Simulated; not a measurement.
S+, configuration [Ne] 3s1 3p4 (not the ground configuration).

Calculated with a radial shooting solver on a logarithmic mesh with Libxc functionals: Dirac Kohn-Sham, HCTH/407, spin-unpolarised, spherical densities, finite nucleus; open shells are shared between the two j in proportion to 2j + 1; Fermi nuclear charge, rms radius 3.2611 fm.

Energy parts (eV):
part                      energy
total                 -10841.567
kinetic                10884.774
electron-nucleus      -25677.536
Hartree                 4640.714
exchange-correlation    -689.520

Orbitals (lengths in bohr, moments of r in powers of bohr; r(90%) holds 90 % of the orbital's charge):
1s1/2: occ. 2; eigenvalue (eV) -2417.746; r(90%) 0.173
2s1/2: occ. 2; eigenvalue (eV) -226.3337; r(90%) 0.747
2p1/2: occ. 2; eigenvalue (eV) -172.1714; r(90%) 0.730
2p3/2: occ. 4; eigenvalue (eV) -170.9026; r(90%) 0.733
3s1/2: occ. 1; eigenvalue (eV) -28.5363; r(90%) 2.44
3p1/2: occ. 1.33333; eigenvalue (eV) -17.6699; r(90%) 2.88
3p3/2: occ. 2.66667; eigenvalue (eV) -17.5699; r(90%) 2.89
3d3/2: occ. 0; eigenvalue (eV) -4.4208; r(90%) 5.34
3d5/2: occ. 0; eigenvalue (eV) -4.4184; r(90%) 5.34

The highest occupied level is 3p3/2 at -17.570 eV. Summed over all electrons, <r^2> = 21.54 bohr^2, which gives a Langevin (diamagnetic) susceptibility term of -17.1 x 10^-6 cm^3/mol. The density falls to 0.001 e/bohr^3 at r = 3.76 bohr.

The run behind this took 0.1 s on one thread (processor not recorded).
